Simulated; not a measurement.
# Abstraction of Cl: GeHCl3 + GeH(CH3)Cl → GeHCl2 + GeH(CH3)Cl2

Species: GeHCl3 `[Cl][GeH]([Cl])[Cl]`, singlet; GeH(CH3)Cl, doublet; GeHCl2 `[Cl][GeH][Cl]`, doublet; GeH(CH3)Cl2, singlet. A radical takes Cl: the energy is the difference in strength between two Ge–Cl bonds in different surroundings.

Shapes, held fixed at every level: PBE0-D4/def2-TZVP. Programs: an electronic-structure code. The zero-point and thermal change to 298 K, harmonic and unscaled (PBE0-D4/def2-TZVP), is +0.3 kJ/mol.

**Question.** Estimate ΔH(298 K) of this reaction.

**Answer.** The highest level, CCSD(T)/def2-TZVPP, gives ΔH(298 K) = -17.4 kJ/mol; the levels span -21.4 to -14.9. The column of differences is taken from that level and isn't an error. No measured value is set beside it here. Open shells run unrestricted. Relativity is left out for Ge. Outer-core shells of Ge are correlated, in sets that cover them unevenly.

```csv
level,kind,ΔH(298 K) (kJ/mol),less CCSD(T)/def2-TZVPP
HF/def2-SVP,Hartree–Fock,-17.5,-0.1
r2SCAN-D4/def2-TZVPP,meta-GGA,-21.4,-4.0
BHLYP-D4/def2-TZVPP,global hybrid,-20.8,-3.4
r2SCAN0-D4/def2-TZVPP,global hybrid,-20.0,-2.6
wB97X-V/def2-TZVPP,range-separated hybrid,-19.8,-2.4
B2PLYP/def2-TZVPP,double hybrid,-21.0,-3.6
CCSD(T)/def2-SVP,coupled cluster or CI,-14.9,+2.5
CCSD(T)/def2-TZVPP,coupled cluster or CI,-17.4,0.0
```

Time and hardware: 32 timed runs behind this (inputs of 4 to 8 atoms) needed 1.1 s to 2.7 min of wall time each (median 6.5 s), on 2 to 4 threads of AMD EPYC 9R45 (where recorded), plus one NVIDIA H100 GPU for one of the runs. Some hosts and some GPUs were shared, so the times are rough. The program was a development build.
